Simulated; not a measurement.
Results of a calculation; reference values are marked as such.
The ruthenium ion Ru+, configuration [Kr] 4d7. Code: a radial shooting solver on a logarithmic mesh with Libxc functionals. Model: Dirac Kohn-Sham, exchange-only B88, spin-unpolarised, spherical densities, finite nucleus; open shells are shared between the two j in proportion to 2j + 1; Fermi nuclear charge, rms radius 4.4809 fm.

Normalised radial functions P(r) = r R(r) (large component), r in bohr:

```
   r/bohr * 3d3/2, o 4d3/2 (the largest magnitude, 1.64, reaches the edge; | marks zero, & curves that meet)
 0.002253                             &
 0.002957                             &
 0.003882                             &
 0.005095                             &
 0.006688                             &
 0.008778                             &
  0.01152                             &
  0.01512                             &
  0.01985                             &
  0.02606                             &
   0.0342                             o*
  0.04489                             |o*
  0.05892                             |o *
  0.07734                             | o   *
   0.1015                             |  o      *
   0.1333                             |   o          *
   0.1749                             |     o             *
   0.2296                             |      o                 *
   0.3013                             |     o                    *
   0.3955                             |  o                     *
   0.5192                            o|                  *
   0.6815                      o      |          *
   0.8945                 o           |    *
    1.174               o             | *
    1.541                o            *
    2.023                   o         *
    2.655                       o     *
    3.485                         o   *
    4.574                           o *
    6.004                            o*
```

3d3/2: eigenvalue -281.83 eV, 0 radial nodes, <r> = 0.382 bohr, 90 % of the charge inside 0.609 bohr. 4d3/2: eigenvalue -11.803 eV, 1 radial node at r = 0.481 bohr, <r> = 1.65 bohr, 90 % of the charge inside 2.68 bohr.

Run time: the calculation behind this took 0.16 s of wall time on one thread (processor not recorded).
